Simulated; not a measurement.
Reactions of C5H7ClO2Zn, SMILES `CC1=CC(C)=[O+][Zn-]([Cl])[O]1`.

Calculated with an electronic-structure code (gas phase, PBE0-D4/def2-TZVP geometries, no zero-point term in ΔE). CCSD(T)/CBS adds triple-zeta CCSD(T) − MP2 to the extrapolated MP2 energy (def2 sets, frozen cores). This one scheme is used for every species, atoms too. For atomizations the MP2-based limit and the directly extrapolated one differ by several kJ/mol either way, and by 10 to 25 for some Ge, Se and Sn compounds, so smaller differences from it don't rank the levels. Open shells (•) are unrestricted, without spin–orbit coupling. Spin–orbit coupling would lower the free atoms: a little for C, Cl, O. Elements past krypton have def2 core potentials. For Sn, Ti outer-core shells are correlated without core-valence functions, so the limit isn't a true one: a few kJ/mol of doubt a bond, and 10 to 20 or more in all where bonds break to atoms. Scalar relativity is left out up to krypton. Each species was taken in one conformer, which may not be the lowest.

Task: Order these by ΔE at CCSD(T)/CBS, lowest first. (Estimate.)
A. `CC1=CC(C)=[O+][Zn-]([Cl])[O]1` → 5 C• + Cl• + 7 H• + 2 O• + Zn (atom)
B. `CC1=CC(C)=[O+][Zn-]([Cl])[O]1` + `[OH][Sn][Cl]` → `[Cl][Zn][Cl]` + `CC1=CC(C)=[O+][Sn-]([OH])[O]1`
C. `CC1=CC(C)=[O+][Zn-]([Cl])[O]1` + `C[O][Sn][OH]` → `C[O][Zn][Cl]` + `CC1=CC(C)=[O+][Sn-]([OH])[O]1`
D. `CC1=CC(C)=[O+][Zn-]([Cl])[O]1` + `CCOB(Cl)Cl` → `CC[O][Zn][Cl]` + `CC1=CC(C)=[O+][B-](Cl)(Cl)O1`
E. `CC1=CC(C)=[O+][Zn-]([Cl])[O]1` + `C[CH2][Sn][Cl]` → `C[CH2][Zn][Cl]` + `CC1=CC(C)=[O+][Sn-]([Cl])[O]1`
F. `CC1=CC(C)=[O+][Zn-]([Cl])[O]1` + `[SH][Sn][Cl]` → `[SH][Zn][Cl]` + `CC1=CC(C)=[O+][Sn-]([Cl])[O]1`
G. `CC1=CC(C)=[O+][Zn-]([Cl])[O]1` + `[CH3][Ti]([CH3])([CH3])[F]` → `[F][Zn][Cl]` + `CC1=CC(C)=[O+][Ti-]([CH3])([CH3])([CH3])[O]1`
H. `CC1=CC(C)=[O+][Zn-]([Cl])[O]1` + `[SiH3]B(Cl)Cl` → `[SiH3][Zn][Cl]` + `CC1=CC(C)=[O+][B-](Cl)(Cl)O1`

Result: H (-79.8 kJ/mol), E (-40.0 kJ/mol), F (-18.7 kJ/mol), B (-7.1 kJ/mol), C (+36.3 kJ/mol), G (+64.1 kJ/mol), D (+83.2 kJ/mol), A (+6657.5 kJ/mol).

Largest T1 diagnostic: 0.020, for `CC1=CC(C)=[O+][Ti-]([CH3])([CH3])([CH3])[O]1`.

Wall-clock times of runs on species here (3 to 27 atoms): PBE0-D4/def2-TZVP relaxation (19 runs), 3.9 s to 1.8 min each on 2 to 11 threads, plus one NVIDIA H100 GPU for 6 of the runs; PBE0-D4/def2-TZVP vibrational analysis (14 runs), 5.5 s to 3.4 min each on 2 to 8 threads, plus one NVIDIA H100 GPU for one of the runs. They ran on various AMD EPYC and Arm Neoverse processors (where recorded). Some hosts and some GPUs were shared with other jobs. The program was a development build.
